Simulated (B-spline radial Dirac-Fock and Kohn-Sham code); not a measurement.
Magnetic form factor of the 5f shell of Pu⁴⁺

System: plutonium as Pu⁴⁺, configuration [Rn] 5f3 7s1 (not the ground configuration).

Input of the calculation (task.json; shells as n, l, electrons):

```json
{"items": [{
  "Z": 94,
  "q": 4,
  "cfg": [[1, 0, 2], [2, 0, 2], [2, 1, 6], [3, 0, 2], [3, 1, 6], [3, 2, 10], [4, 0, 2], [4, 1, 6], [4, 2, 10], [4, 3, 14], [5, 0, 2], [5, 1, 6], [5, 2, 10], [5, 3, 3], [6, 0, 2], [6, 1, 6], [7, 0, 1]],
  "A": 244,
  "rrms": 5.8948,
  "do": ["scatter"],
  "s": [0.0, 0.05, 0.1, 0.15, 0.2, 0.25, 0.3, 0.35, 0.4, 0.45, 0.5, 0.6, 0.7, 0.8, 0.9, 1.0, 1.1, 1.2, 1.4, 1.6, 1.8, 2.0, 2.5, 3.0, 3.5, 4.0, 5.0, 6.0],
  "pz": [0, 0.1, 0.14, 0.19, 0.27, 0.38, 0.53, 0.74, 1.0, 1.4, 2.0, 2.8, 3.9, 5.4, 7.6, 11.0, 15.0, 21.0, 29.0, 40.0, 56.0],
  "hv_scatter": [1000, 8047.8, 10000, 20000, 100000, 200000, 500000, 1000000]
}]}
```

Command: `python xray_run.py task.json out`

Level of theory: relativistic Hartree-Fock (Dirac-Fock) wave functions, averaged over the configuration; an atomic code on a B-spline grid. ⟨j_K⟩ is the integral of the 5f radial density with the spherical Bessel function j_K(4πsr), s = sin θ/λ.

| s (Å⁻¹) | ⟨j0⟩ | ⟨j2⟩ | ⟨j4⟩ | ⟨j6⟩ |
| --- | --- | --- | --- | --- |
| 0 | 1.0000 | 0.0000 | 0.0000 | 0.0000 |
| 0.05 | 0.9707 | 0.0116 | 0.0001 | 0.0000 |
| 0.1 | 0.8883 | 0.0435 | 0.0009 | 0.0000 |
| 0.15 | 0.7666 | 0.0879 | 0.0039 | 0.0001 |
| 0.2 | 0.6243 | 0.1349 | 0.0106 | 0.0006 |
| 0.25 | 0.4792 | 0.1759 | 0.0216 | 0.0018 |
| 0.3 | 0.3453 | 0.2052 | 0.0362 | 0.0043 |
| 0.35 | 0.2313 | 0.2204 | 0.0528 | 0.0083 |
| 0.4 | 0.1406 | 0.2220 | 0.0697 | 0.0139 |
| 0.45 | 0.0732 | 0.2123 | 0.0851 | 0.0208 |
| 0.5 | 0.0265 | 0.1945 | 0.0977 | 0.0287 |
| 0.6 | -0.0193 | 0.1463 | 0.1121 | 0.0449 |
| 0.7 | -0.0257 | 0.0965 | 0.1121 | 0.0586 |
| 0.8 | -0.0148 | 0.0554 | 0.1015 | 0.0674 |
| 0.9 | 0.0003 | 0.0261 | 0.0851 | 0.0708 |
| 1 | 0.0134 | 0.0079 | 0.0666 | 0.0693 |
| 1.1 | 0.0221 | -0.0016 | 0.0490 | 0.0642 |
| 1.2 | 0.0264 | -0.0049 | 0.0338 | 0.0569 |
| 1.4 | 0.0253 | -0.0019 | 0.0123 | 0.0397 |
| 1.6 | 0.0181 | 0.0047 | 0.0018 | 0.0240 |

Radial moments of the shell: ⟨r²⟩ = 1.613, ⟨r⁴⟩ = 4.591, ⟨r⁶⟩ = 21.42 in powers of bohr.
